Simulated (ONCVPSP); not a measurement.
**Cm, ONCV: configuration errors across variants**

curium, optimised norm-conserving Vanderbilt (ONCV), made with ONCVPSP 4.0.1 (PBE, scalar-relativistic). Core [Xe] 4f14 5d10, reference 5f7 6s2 6p6 6d1 7s2. Waves: 6s+7s: rc 2.25 bohr, ncon 4, nbas 8, qcut 4.1 1/bohr, 2 projectors; 6p: rc 1.80 bohr, ncon 4, nbas 7, qcut 4.8 1/bohr, 3 projectors, debl 1.8 Ha; 6d: rc 3.95 bohr, ncon 5, nbas 10, qcut 3.6 1/bohr, 2 projectors, debl 1.6 Ha; 5f: rc 1.00 bohr, ncon 3, nbas 6, qcut 10.4 1/bohr, 2 projectors, debl 3.5 Ha. Local part: polynomial inside 0.85 bohr (lpopt 5, dvloc0 4 Ha). Core correction: none.

All-electron excitation energies from the reference (eV): (1) 5f7 6s2 6p6 6d1 7s1 7.142; (2) 5f7 6s2 6p6 6d1 7s0 19.974; (3) 5f7 6s2 6p6 6d1 7s0 7p2 7.340.

1 further variants failed, have other tests or too few solved ones, and are left out.

A true bound ghost makes a file unfit for plane-wave use even where its test errors are small: the radial tests pick states by their node count and pass the ghost by.

Errors AE − PS in meV (a dash: test not solved or not reliable):

| change | (1) | (2) | (3) | bound ghosts | GHOST(+) flags above zero |
| --- | --- | --- | --- | --- | --- |
| base | -5.3 | -19 | -7.4 | s, p, d | s, f |
| p: nbas 9 | -5.3 | -19 | -7.3 | s, p, d | s, f |
| f: rc 0.88 | -5.3 | -19 | -7.4 | s, p, d | s, f |
| all radii scaled by about 0.78 (s 1.76, p 1.40, d 3.08, f 0.78 bohr); local potential polynomial inside 0.66 bohr (lpopt 5, dvloc0 4 Ha) | -4.4 | -12 | -5.0 | s, p, d | p, f |
| local potential polynomial inside 0.65 bohr (lpopt 5, dvloc0 0 Ha) | -5.3 | -19 | -7.4 | s, p, d | p, d, f |

Q: Give the same row for: core correction Teter function, fcfact 5.5, rcfact 1.

A: -5.7, -21, -9.9; bound ghosts: s, p, d; GHOST(+) flags above zero: s, f.

Run times: 6 timed runs behind this took 8.6 to 9.7 s of wall time each (median 8.8 s), on one thread (processor not recorded).
